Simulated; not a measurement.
Reactions of CH6NOSc (`[CH3][Sc]([NH2])[OH]`).

Gas-phase electronic energies from the program, PBE0-D4/def2-TZVP geometries. CBS: MP2 limit from def2 TZ/QZ plus the TZ coupled-cluster correction, frozen cores. This one scheme is used for every species. DFT in def2-TZVPP. B3LYP here is the variant with VWN-RPA as its local correlation; programs differ in this. For Sc outer-core shells are correlated without core-valence functions, which leaves a few kJ/mol of doubt a bond. Scalar relativity is left out up to krypton. Each species was taken in one conformer, which may not be the lowest.

```tsv
reaction	PBE0-D4 (kcal/mol)	B3LYP-D4 (kcal/mol)	CCSD(T)/CBS(def2) (kcal/mol)
`[CH3][Sc]([NH2])[OH]` + CH₃OH → `C[O][Sc]([NH2])[OH]` + CH₄	-48.8	-51.3	-49.3
`[CH3][Sc]([NH2])[OH]` + CH₄ → `[CH3][Sc]([CH3])[NH2]` + H₂O	47.7	50.0	48.2
`[CH3][Sc]([NH2])[OH]` + HCl → `[CH3][Sc]([NH2])[Cl]` + H₂O	-13.6	-12.2	-12.3
`[CH3][Sc]([NH2])[OH]` + CH₄ → `[CH3][Sc]([CH3])[OH]` + NH₃	30.7	32.5	30.5
`[CH3][Sc]([NH2])[OH]` + NH₃ → `[CH3][Sc]([NH2])[NH2]` + H₂O	17.5	18.2	18.1
`[CH3][Sc]([NH2])[OH]` + `FC(Cl)Cl` → `[CH3][Sc]([NH2])[Cl]` + `OC(F)Cl`	-22.3	-20.9	-19.4
`[CH3][Sc]([NH2])[OH]` + NH₃ → `[NH2][Sc]([NH2])[OH]` + CH₄	-29.5	-31.2	-29.3
`[CH3][Sc]([NH2])[OH]` + H–F → `[CH3][Sc]([NH2])[F]` + H₂O	-14.4	-14.4	-12.1
`[CH3][Sc]([NH2])[OH]` + `BC(Cl)BO` → `[CH3][Sc]([OH])[OH]` + `BC(Cl)BN`	-12.7	-13.2	-13.2
`[CH3][Sc]([NH2])[OH]` + H–F → `[NH2][Sc]([OH])[F]` + CH₄	-61.6	-64.0	-59.4
```

Largest T1 diagnostic: 0.016, for `[NH2][Sc]([OH])[F]`.

Wall times of runs on species here (2 to 12 atoms): PBE0-D4/def2-TZVPP single point (20 runs), 0.15 to 3.7 s each on 2 to 4 threads, plus one NVIDIA H100 GPU for one of the runs; PBE0-D4/def2-TZVP vibrational analysis (19 runs), 0.8 s to 2.8 min each on 2 to 4 threads, plus one NVIDIA H100 GPU for one of the runs. They ran on various AMD EPYC, Arm Neoverse and Intel Xeon processors (where recorded). Some hosts and some GPUs were shared, so the times are rough. The program was a development build.
